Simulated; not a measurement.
Results of a calculation; reference values are marked as such.
Neutral actinium: order these configurations by energy. Code: a radial shooting solver on a logarithmic mesh with Libxc functionals. Model: Dirac Kohn-Sham, relativistic LDA (MacDonald-Vosko exchange, VWN5 correlation), spin-unpolarised, spherical densities, finite nucleus; Fermi nuclear charge, rms radius of each element as measured or else 0.836 A^(1/3) + 0.57 fm. Sub-shells are occupied by j as written (lower j first in brackets). [Rn] 5f(5/2: 1, 7/2: 0) 6d(3/2: 1, 5/2: 0) 7s1; [Rn] 5f(5/2: 1, 7/2: 0) 7s2; [Rn] 6d(3/2: 1, 5/2: 0) 7s1 7p(1/2: 1, 3/2: 0); [Rn] 6d(3/2: 1, 5/2: 0) 7s2; [Rn] 6d(3/2: 2, 5/2: 0) 7s1; [Rn] 7s2 7p(1/2: 1, 3/2: 0).

Answer. From the lowest, in eV above it: [Rn] 6d(3/2: 1, 5/2: 0) 7s2 0.000; [Rn] 7s2 7p(1/2: 1, 3/2: 0) 1.259; [Rn] 6d(3/2: 2, 5/2: 0) 7s1 1.544; [Rn] 6d(3/2: 1, 5/2: 0) 7s1 7p(1/2: 1, 3/2: 0) 2.447; [Rn] 5f(5/2: 1, 7/2: 0) 7s2 2.662; [Rn] 5f(5/2: 1, 7/2: 0) 6d(3/2: 1, 5/2: 0) 7s1 4.233.

Run times: 6 timed runs behind this took 0.17 to 2.9 s of wall time each (median 0.36 s), on one thread (processor not recorded).
